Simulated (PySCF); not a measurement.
Geometry:
```json
{"atom": "Cl1", "x (Å)": "3.722", "y (Å)": "-0.908", "z (Å)": "-0.106"}
{"atom": "C2", "x (Å)": "2.295", "y (Å)": "0.142", "z (Å)": "-0.291"}
{"atom": "Ge3", "x (Å)": "0.637", "y (Å)": "-0.810", "z (Å)": "0.123"}
{"atom": "O4", "x (Å)": "-0.358", "y (Å)": "-0.014", "z (Å)": "1.384"}
{"atom": "C5", "x (Å)": "-1.406", "y (Å)": "0.685", "z (Å)": "0.745"}
{"atom": "C6", "x (Å)": "-1.756", "y (Å)": "-0.040", "z (Å)": "-0.557"}
{"atom": "O7", "x (Å)": "-0.556", "y (Å)": "-0.467", "z (Å)": "-1.169"}
{"atom": "H8", "x (Å)": "2.402", "y (Å)": "1.005", "z (Å)": "0.382"}
{"atom": "H9", "x (Å)": "2.252", "y (Å)": "0.508", "z (Å)": "-1.327"}
{"atom": "H10", "x (Å)": "0.851", "y (Å)": "-2.291", "z (Å)": "0.452"}
{"atom": "H11", "x (Å)": "-1.095", "y (Å)": "1.725", "z (Å)": "0.525"}
{"atom": "H12", "x (Å)": "-2.276", "y (Å)": "0.730", "z (Å)": "1.421"}
{"atom": "H13", "x (Å)": "-2.298", "y (Å)": "0.625", "z (Å)": "-1.248"}
{"atom": "H14", "x (Å)": "-2.407", "y (Å)": "-0.910", "z (Å)": "-0.342"}
```

Geometry: PBE0-D3(BJ)/def2-SVP; GIAO absolute shieldings from PySCF 2.14, gas phase, non-relativistic, averaged over equivalent atoms.

At PBE0/pcSseg-1 (185 basis functions, 23 s wall time on 1 thread of an AMD EPYC 9R45 96-Core, shared host):
| atoms | σ (ppm) |
| --- | --- |
| Cl1 | 928.9 |
| C5/C6 | 115.6 |
| C2 | 150.1 |
| Ge3 | 1223.4 |
| O4/O7 | 286.2 |
| H10 | 25.56 |
| H12/H14 | 27.47 |
| H11/H13 | 27.54 |
| H8/H9 | 28.26 |

Problem. Predict the values at wB97X-D/pcSseg-1 on the same geometry.

Solution. 
```json
{"atoms": "Cl1", "σ at wB97X-D/pcSseg-1": "933.5", "change": "+4.6"}
{"atoms": "C5/C6", "σ at wB97X-D/pcSseg-1": "116.1", "change": "+0.5"}
{"atoms": "C2", "σ at wB97X-D/pcSseg-1": "150.9", "change": "+0.8"}
{"atoms": "Ge3", "σ at wB97X-D/pcSseg-1": "1221.0", "change": "-2.4"}
{"atoms": "O4/O7", "σ at wB97X-D/pcSseg-1": "293.2", "change": "+7.0"}
{"atoms": "H10", "σ at wB97X-D/pcSseg-1": "25.75", "change": "+0.19"}
{"atoms": "H12/H14", "σ at wB97X-D/pcSseg-1": "27.63", "change": "+0.16"}
{"atoms": "H11/H13", "σ at wB97X-D/pcSseg-1": "27.70", "change": "+0.16"}
{"atoms": "H8/H9", "σ at wB97X-D/pcSseg-1": "28.42", "change": "+0.16"}
```

The largest change is at O4/O7 (oxygen bonded to C, Ge, in a 5-membered ring). Cost: 185 basis functions, 18 s wall time on 1 thread of an AMD EPYC 9R45 96-Core, shared host.

Relativistic effects, spin–orbit coupling among them, are left out; they matter for Ge and for the light atoms bonded to it. Carbons that carry Cl, above all several Cl atoms, come out too deshielded, partly because spin–orbit coupling is missing.
